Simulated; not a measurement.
Reactions of CH$_{5}$FOSSi, SMILES `OC(F)([SiH3])S`.

Isolated molecules relaxed with PBE0-D4/def2-TZVP; ΔE leaves out vibrations. CBS: MP2 limit from def2 TZ/QZ plus the TZ coupled-cluster correction, frozen cores. This one scheme is used for every species, atoms too. Functionals use def2-TZVPP. B3LYP here is the variant with VWN-RPA as its local correlation; programs differ in this. No spin–orbit coupling; open shells (•) take unrestricted orbitals. Spin–orbit coupling would lower the free atoms: a little for C, F, O, S, Si. One conformer a species, not always the lowest.

```tsv
reaction	CCSD(T)/CBS(def2) (eV)
`OC(F)([SiH3])S` + CH₄ → `CC(O)(F)S` + SiH₄	-0.01
`OC(F)([SiH3])S` + NH₃ → `NC(F)([SiH3])S` + H₂O	-0.13
`OC(F)([SiH3])S` → `OC(F)[SiH2]S`	-1.06
`OC(F)([SiH3])S` → `OC(S)[SiH2]F`	-2.02
`OC(F)([SiH3])S` + H₂ → `OC([SiH3])S` + H–F	-0.69
`OC(F)([SiH3])S` + H₂ → `OC(F)[SiH3]` + H₂S	?
`OC(F)([SiH3])S` → `OC(F)S[SiH3]`	?
`OC(F)([SiH3])S` + H₂S → `OC([SiH3])(S)S` + H–F	-0.04
`OC(F)([SiH3])S` + H₂O → `OC(O)(F)[SiH3]` + H₂S	-0.03
`OC(F)([SiH3])S` → C• + F• + 5 H• + O• + S• + Si•	?
```

Task: Fill in the missing values. (An estimate is asked.)

Result: the program gave: `OC(F)([SiH3])S` + H₂ → `OC(F)[SiH3]` + H₂S: -0.56 eV; `OC(F)([SiH3])S` → `OC(F)S[SiH3]`: -0.83 eV; `OC(F)([SiH3])S` → C• + F• + 5 H• + O• + S• + Si•: +34.47 eV.

Largest T1 diagnostic: 0.013, for `OC(F)([SiH3])S`.

Wall times of runs on species here (2 to 11 atoms): PBE0-D4/def2-TZVPP single point (17 runs), 0.05 to 4.6 s each; CCSD(T)/def2-TZVPP single point (17 runs), 0.1 s to 3.2 min each. They ran on 2 to 4 threads of various AMD EPYC, Arm Neoverse and Intel Xeon processors (where recorded). Some hosts were shared, and the program was a development build.
